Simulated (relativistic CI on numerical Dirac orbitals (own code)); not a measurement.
**No⁶³⁺: sensitivity of the levels to the model**

Base calculation: Dirac-Coulomb-Breit CI, KLI orbitals optimised for each configuration, model QED (radiative potential, 1s self-energy scaled to tabulated hydrogen-like ionisation energies), unscaled Slater integrals.

CI space (outside the closed core [Ar] 3d10): 4s²4p⁶4d³, 4s²4p⁶4d²4f, 4s²4p⁵4d⁴, 4s²4p⁵4d³4f, 4s4p⁶4d⁴, 4s4p⁶4d³4f, 4s²4p⁶4d4f5s, 4s²4p⁶4d²5s, 4s²4p⁶4d²5p, 4s²4p⁵4d³5s, 4s²4p⁶4d²5f, 4p⁶4d⁴4f, 4s4p⁶4d²4f5s, 4s²4p⁶4d5s5p, 4s²4p⁶4d²6s, 4s²4p⁶4d²6p, 4s²4p⁶4d²6f, 4s²4p⁶4d²7p, 4s²4p⁶4d4f², 4s²4p⁶4f³, 4s²4p⁵4d4f³, 4s4p⁶4d4f³, 4s²4p⁶4f²5s, 4p⁶4d⁵, 4p⁵4d⁶, 4p⁵4d⁵4f, 4s²4p⁶4d5s², 4s²4p⁶4f5s², 4s²4p⁵4d4f5s², 4s4p⁶4d4f5s². Double excitations out of closed p, d and f shells are left out; levels of such configurations are missing from the list, as are those of other unlisted configurations, and high levels can miss mixing partners. These lack a partner that the ground configuration has and come out too high: 4s²4p⁶4d²5p, 4s²4p⁵4d³5s, 4s²4p⁶4d²5f, 4s²4p⁶4d²6s, 4s²4p⁶4d²6p.

Variants: (1) configuration mixing switched off. Shifts of the energy above 4s²4p⁶4d³ ²D3/2, in eV, for the lowest level and the first level of each name with at least 55 % of one term (blank where a level changes its place among those of its configuration and J or its character, or is not in the variant):

| Level | Base | Δ(1) |
| --- | --- | --- |
| 4s²4p⁶4d³ ²D3/2 | 0.000 | 0.000 |
| 4s²4p⁶4d³ ⁴F5/2 | 94.003 | +0.030 |
| 4s²4p⁶4d³ ⁴P1/2 | 101.123 | +0.198 |
| 4s²4p⁶4d³ ⁴F7/2 | 193.617 | +0.052 |
| 4s²4p⁶4d³ ²P1/2 | 202.007 | +0.123 |
| 4s²4p⁶4d³ ²H11/2 | 203.042 | +0.264 |
| 4s²4p⁶4d³ ²F7/2 | 208.462 | +0.411 |
| 4s²4p⁶4d²4f ⁴I°9/2 | 410.727 | -3.955 |
| 4s²4p⁵4d⁴ ²K°15/2 | 471.336 | -4.452 |

At this charge energies of transitions that change n are usually good to better than 1 %, and those within a shell (Δn = 0) to a few per cent.

Ionisation energy from the two ground configurations alone: base 4319.36 eV. The NIST ASD value (theoretical) is 4320 eV.

LS names give the leading component of a level, which can be under half, so a name can repeat, a term be missing and a line seem to break the LS rules.

Timing: of two timed runs behind this, the shorter took 9.5 s of wall time and the longer 9.9 s, on one thread of Intel Xeon 6975P-C (Granite Rapids). The hosts were shared, so the times are rough.
